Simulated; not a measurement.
Coupled-cluster diagnostics for the cluster Zn₂Se₂ (the lowest singlet isomer of a short search).

Geometry of the singlet (B3LYP-D4/def2-SVP):

Cartesian coordinates in Å:
```
Zn -0.774 -0.767 0.597
Zn 0.776 0.766 -0.595
Se -0.299 1.410 1.424
Se 0.297 -1.409 -1.426
```

Correlated methods freeze 36 core orbitals; core or outer-core shells of Se are correlated, in sets that lack core-valence functions. The structure comes from a short search, and lower isomers may exist.

(1) Estimate the CCSD(T) correlation energy, the shares of MP2 and (T), T1 and the reference's ⟨S²⟩ for: charge 0, singlet, own geometry in def2-TZVP; and the rough time on 4 threads of Arm Neoverse N1 on a shared host.

Results:

(1) 
```tsv
state	basis	correlation (eV)	MP2 share (%)	(T) share (%)	T1	⟨S²⟩ (pure)	wall time
charge 0, singlet, own geometry	def2-TZVP	-36.028	102.1	3.4	0.015	0.00 (0.00)	3.3 min
```
Customary marks for T1 are 0.02 (closed shells), 0.045 (open shells) and about 0.05 (3d metals). T1 stays under 0.02 throughout.
